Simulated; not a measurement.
Q: All-electron calculation, scalar-relativistic Kohn-Sham, exchange-only LDA, spin-polarised, spherical densities, finite nucleus; open shells are filled with parallel spins first (spin-orbit coupling, left out, can overturn this in heavy ions); Fermi nuclear charge, rms radius of each element as measured or else 0.836 A^(1/3) + 0.57 fm. Program: a radial shooting solver on a logarithmic mesh with Libxc functionals. Response by self-consistent Sternheimer equations with the Hartree and adiabatic exchange-only LDA kernel, the relativistic mass of each level held fixed and spin-orbit coupling left out. For heavy and open-shell atoms this level of theory can miss by tens of per cent. Rank O+, Tc2+, Sn+, Hs, Kr3+, Cl (NIST ground configurations) by static dipole polarisability, largest first.

A: Hs 50.51, Sn+ 27.70, Cl 17.05, Tc2+ 9.913, Kr3+ 5.471, O+ 2.780 bohr^3.

Cost: 6 timed runs behind this took 0.31 to 4.2 s of wall time each (median 1.5 s), on one thread (processor not recorded).
